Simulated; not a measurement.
Gas-phase electronic energies from the program, PBE0-D4/def2-TZVP geometries. CCSD(T)/CBS adds triple-zeta CCSD(T) − MP2 to the extrapolated MP2 energy (def2 sets, frozen cores). This one scheme is used for every species. DFT in def2-TZVPP. For Ga outer-core shells are correlated without core-valence functions, which leaves a few kJ/mol of doubt a bond. Scalar relativity is left out up to krypton. One conformer a species, not always the lowest.

Consider the ligand exchange at a Ga–O bond: `C[O][Ga]([OH])[Cl]` + NH₃ → `C[O][Ga]([NH2])[Cl]` + H₂O.

`C[O][Ga]([OH])[Cl]`:

Z-matrix (Å, degrees):
```
C
O 1 1.410
H 1 1.094 2 109.4
H 1 1.096 2 113.1 3 -120.7
H 1 1.094 2 109.5 3 118.6
Ga 2 1.765 1 124.1 3 121.4
Cl 6 2.122 2 120.8 1 -0.1
O 6 1.766 2 119.7 1 179.9
H 8 0.961 6 112.4 2 -0.0
```

NH₃:

```xyz
4

N    -0.204    0.188    0.050
H    -0.498   -0.756    0.271
H     0.079    0.190   -0.922
H     0.623    0.378    0.601
```

`C[O][Ga]([NH2])[Cl]`:

Z-matrix (Å, degrees):
```
C
O 1 1.408
H 1 1.096 2 113.2
H 1 1.095 2 109.6 3 -120.7
H 1 1.095 2 109.6 3 120.7
Ga 2 1.767 1 124.2 3 -0.5
Cl 6 2.139 2 118.5 1 0.2
N 6 1.798 2 120.5 1 -176.6
H 8 1.006 6 121.0 2 -15.6
H 8 1.005 6 121.0 2 -167.4
```

H₂O:

Cartesian coordinates in Å:
```
O -0.209 -0.100 -0.313
H 0.254 -0.684 0.291
H -0.045 0.784 0.021
```

Q: Is it downhill or uphill in electronic energy at CCSD(T)/CBS, and by how much? (Best estimate.)

A: The calculation gave: Uphill: ΔE = +0.10 eV.

Q: What do these levels give: r2SCAN-D4, CCSD(T)/def2-TZVPP, HF/def2-QZVPP, MP2/def2-QZVPP, SCS-MP2/def2-QZVPP, HF/CBS(def2)? (An estimate is asked.)

A: Computed: r2SCAN-D4 0.18, CCSD(T)/def2-TZVPP 0.16, HF/def2-QZVPP 0.18, MP2/def2-QZVPP 0.11, SCS-MP2/def2-QZVPP 0.14, HF/CBS(def2) 0.18 eV.

Largest T1 diagnostic among the species: 0.013.

From PBE to PBE0 (25 % exact exchange), in def2-TZVPP and without D4, ΔE moves by −0.03 eV.

Wall-clock times of runs on species here (3 to 10 atoms): PBE0-D4/def2-TZVPP single point (4 runs), 0.2 to 7.5 s each on 2 threads; PBE0-D4/def2-TZVP vibrational analysis (2 runs), 0.8 to 7.5 s each on 2 threads; CCSD(T)/def2-QZVPP single point (2 runs), 1.4 to 10 s each on 2 threads; PBE0-D4/def2-TZVP relaxation (4 runs), 0.8 to 33 s each on 2 threads, plus one NVIDIA H100 GPU for 2 of the runs. The processor was AMD EPYC 7R13 (where recorded). Some hosts and some GPUs were shared with other jobs. The program was a development build.
